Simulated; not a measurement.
## Abstraction of F: CH2BrF + Ge(CH3)F2 → CH2Br + Ge(CH3)F3

Species: CH2BrF (bromofluoromethane) `FCBr`, singlet; Ge(CH3)F2, doublet; CH2Br `[CH2]Br`, doublet; Ge(CH3)F3, singlet. A radical takes F: the energy is the difference in strength between the C–F bond broken and the Ge–F bond made.

Shapes, held fixed at every level: PBE0-D4/def2-TZVP. Programs: an electronic-structure code. The zero-point and thermal change to 298 K, harmonic and unscaled (PBE0-D4/def2-TZVP), is -9.3 kJ/mol.

Estimate ΔH(298 K) of this reaction.

The highest level, CCSD(T)/def2-TZVPP, gives ΔH(298 K) = -110.2 kJ/mol; the levels span -129.0 to -84.9. The column of differences is taken from that level and isn't an error. No measured value is set beside it here. Open shells run unrestricted. Relativity is left out for Br, Ge. Outer-core shells of Br, Ge are correlated, in sets that cover them unevenly.

| level | kind | ΔH(298 K) (kJ/mol) | less CCSD(T)/def2-TZVPP |
| --- | --- | --- | --- |
| HF/def2-SVP | Hartree–Fock | -122.2 | -12.0 |
| HF/def2-TZVPP | Hartree–Fock | -129.0 | -18.8 |
| r2SCAN-D4/def2-TZVPP | meta-GGA | -98.7 | +11.5 |
| B3LYP-D4/def2-TZVPP | global hybrid | -84.9 | +25.3 |
| PBE0-D4/def2-TZVPP | global hybrid | -87.6 | +22.6 |
| B2PLYP/def2-TZVPP | double hybrid | -97.1 | +13.1 |
| CCSD/def2-TZVPP | coupled cluster or CI | -114.2 | -4.0 |
| CCSD(T)/def2-TZVPP | coupled cluster or CI | -110.2 | 0.0 |

Run times: 28 timed runs behind this (inputs of 4 to 8 atoms) needed 0.7 s to 2.2 min of wall time each (median 3.4 s), on 2 to 4 threads of AMD EPYC 7R13 or AMD EPYC 9R45 (where recorded), plus one NVIDIA H100 GPU for one of the runs. Some hosts and some GPUs were shared, and the program was a development build.
